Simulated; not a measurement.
Reactions of ClGeH$_{5}$OSi (`O[SiH](Cl)[GeH3]`).

Program: an electronic-structure code. Geometries: PBE0-D4/def2-TZVP. ΔE: electronic, gas phase. CCSD(T)/CBS is the MP2 limit (def2-TZVPP, def2-QZVPP) plus CCSD(T) − MP2 in def2-TZVPP, frozen cores. This one scheme is used for every species, atoms too. DFT in def2-TZVPP. B3LYP here is the variant with VWN-RPA as its local correlation; programs differ in this. No spin–orbit coupling; open shells (•) take unrestricted orbitals. Spin–orbit coupling would lower the free atoms: a little for Cl, O, Si; clearly for Ge. Bonds to Ge are less sure, by a few kJ/mol each and by 10 to 20 or more in all where they break to atoms, as the def2 sets lack core-valence functions. Scalar relativity is left out up to krypton. One conformer a species, not always the lowest.

| reaction | B3LYP-D4 (kJ/mol) | B2PLYP (kJ/mol) | ωB97X-V (kJ/mol) | CCSD(T)/CBS(def2) (kJ/mol) |
| --- | --- | --- | --- | --- |
| `O[SiH](Cl)[GeH3]` + NH₃ → `N[SiH](Cl)[GeH3]` + H₂O | 38 | 40 | 38 | 35 |
| `O[SiH](Cl)[GeH3]` + H₂S → `O[SiH](S)Cl` + GeH₄ | -53 | -57 | -56 | -55 |
| `O[SiH](Cl)[GeH3]` → `[GeH3]`• + `O[SiH]Cl`• | 301 | 301 | 324 | 327 |
| `O[SiH](Cl)[GeH3]` + H₂O → `O[SiH](O)[GeH3]` + HCl | 5 | 2 | 5 | 8 |
| `O[SiH](Cl)[GeH3]` + CH₃OH → `CO[SiH](O)Cl` + GeH₄ | -110 | -115 | -112 | -110 |
| `O[SiH](Cl)[GeH3]` → `[OH][GeH3]` + `[SiH]Cl` | 282 | 278 | 296 | 291 |
| `O[SiH](Cl)[GeH3]` → Cl• + Ge• + 5 H• + O• + Si• | 2763 | 2740 | 2808 | 2807 |
| `O[SiH](Cl)[GeH3]` → GeH₄ + `O[Si]Cl` | 131 | 129 | 148 | 143 |
| `O[SiH](Cl)[GeH3]` + H₂ → `O[SiH2][GeH3]` + HCl | 91 | 87 | 89 | 91 |
| `O[SiH](Cl)[GeH3]` + `N[SiH](O)Cl` → `O[Si@@H](Cl)N[Si@@H](O)Cl` + GeH₄ | -73 | -71 | -73 | -72 |

Largest T1 diagnostic: 0.014, for `O[Si]Cl`.

Wall-clock times of runs on species here (2 to 12 atoms): PBE0-D4/def2-TZVPP single point (20 runs), 0.05 to 7 s each on 2 to 4 threads, plus one NVIDIA H100 GPU for one of the runs; MP2/def2-QZVPP single point (9 runs), 3.5 to 38 s each on 2 to 4 threads, plus one NVIDIA H100 GPU for 2 of the runs. They ran on various AMD EPYC, Arm Neoverse and Intel Xeon processors (where recorded). Some hosts and some GPUs were shared, and the program was a development build.
